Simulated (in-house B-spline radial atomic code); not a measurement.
Fr⁷⁺. Computed with a B-spline radial atomic code. Model: all-electron spherical atom, spin shells full or empty, radial basis limit, no spin-orbit coupling, Breit or QED, empty-state partial waves extrapolated as (l+1/2)^-4, RPA, G0W0 and static COHSEX of the highest shell as one setting changes (uncorrelated shells keep exact exchange).

Without the two-electron picture change, core correlation of heavy ions comes too large.

Given: element Fr; charge 7; filled core Xe; hamiltonian one-electron scalar X2C; mean-field start PBE0; highest l of empty states 9; nuclear rms radius 5.6951 fm; highest mean-field shell 6s.

Shell: 4f 7 7, 5d 5 5, 6s 1 1 (electrons up and down).

```csv
lowest nl shells left uncorrelated,RPA correlation energy (hartree),G0W0 level (eV),G0W0 minus most complete (meV),COHSEX level (eV),removal by RPA minus most complete (meV)
0,-7.2906,-108.89,0,-111.11,0
1,-7.0253,-108.89,0.3,-111.1,-0.2
2,-6.8053,-108.89,-1.5,-111.11,1.8
3,-6.1707,-108.89,0.5,-111.1,0.4
4,-5.9687,-108.89,-7.2,-111.12,8.2
5,?,?,?,?,?
6,-4.2894,-108.87,13.7,-111.09,-6.5
7,-4.1026,-108.91,-23.4,-111.17,28.5
8,-3.536,-108.91,-23.4,-111.18,23.8
9,?,?,?,?,?
10,-1.2031,-108.64,244.5,-110.78,-199.1
11,-1.0732,-108.7,186.7,-110.89,-145.9
12,-0.68053,-108.6,283.2,-110.74,-275.3
13,-0.055011,-107.26,1622.3,-108.67,-1846.7
```

What follows for lowest nl shells left uncorrelated = 5?

RPA correlation energy -5.34 hartree; G0W0 level -108.89 eV; G0W0 minus most complete -4.5 meV; COHSEX level -111.12 eV; removal by RPA minus most complete 6.4 meV.

What follows for lowest nl shells left uncorrelated = 9?

RPA correlation energy -2.5739 hartree; G0W0 level -108.86 eV; G0W0 minus most complete 28.7 meV; COHSEX level -111.1 eV; removal by RPA minus most complete -37.9 meV.

Timing: 14 timed runs behind this took 2.4 to 12 s of wall time each (median 7.8 s), on one thread of Arm Neoverse V1. The hosts were shared, so the times are rough.
